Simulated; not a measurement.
Correlation energies from several functionals, in hartree. Species: Ra [Rn] 7s2; Ge2+ [Ar] 3d10 4s2; Bk4+ [Rn] 5f7; Hg2+ [Xe] 4f14 5d10; H 1s1. Calculated with a radial shooting solver on a logarithmic mesh with Libxc functionals: non-relativistic Kohn-Sham, PBE, spin-polarised, spherical densities, point nucleus. Every spin shell is full or empty, so the densities are truly spherical. Functionals are evaluated on that one density, not self-consistently.

functional       Ra     Ge2+     Bk4+     Hg2+           H
PW92        -9.1827  -2.7678  -10.085  -8.2430   -0.021956
Wigner      -4.7333  -1.6037  -4.9893  -4.2436           0
Chachiyo    -9.0854  -2.7273  -9.9753  -8.1536   -0.021983
PBE         -5.4274  -1.4557  -6.0073  -4.8577  -0.0057073
PBEsol      -6.0715  -1.6685  -6.6990  -5.4313  -0.0076592
LYP         -4.7557  -1.4786  -5.1600  -4.2864           0
P86         -6.1086  -1.6563  -6.7317  -5.4485  -0.0023858
PW91        -5.8198  -1.5838  -6.4383  -5.2103  -0.0063223
AM05        -8.6623  -2.5521  -9.5448  -7.7715   -0.019181
revTPSS     -5.4736  -1.4820  -6.0466  -4.8938           0
SCAN        -5.4679  -1.4709  -6.0564  -4.8763           0
r2SCAN      -5.4885  -1.4810  -6.0659  -4.8896           0
Tao-Mo      -5.3085  -1.3911  -5.8939  -4.7501           0

Cost: 5 timed runs behind this took 0.11 to 0.48 s of wall time each (median 0.4 s), on one thread (processor not recorded).
